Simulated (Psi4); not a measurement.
Cl₃La (SMILES [Cl][La]([Cl])[Cl]), singlet, at a GFN2-xTB geometry (such geometries of metal compounds can be far from the true shape) (core potentials on La).

Input for Psi4:
```
memory 2 GB

molecule mol {
0 1
  La    0.193340   -0.190468   -0.615242
  Cl   -1.969263   -0.822093    0.457095
  Cl   -0.103013    2.176902    0.115127
  Cl    1.424017   -0.716180    1.490647
}

set basis def2-svpd
set reference rks
set scf_type pk
set puream true
set d_convergence 1e-8
set dft_radial_points 99
set dft_spherical_points 590

energy('r2scan')
print_variables()
```

Problem. What dipole moment does R2SCAN/def2-SVPD run with Psi4 give?

Solution. 8.55 D

Problem. Estimate the nuclear repulsion energy that R2SCAN/def2-SVPD returns for this input.

Solution. 248.2619 Eh
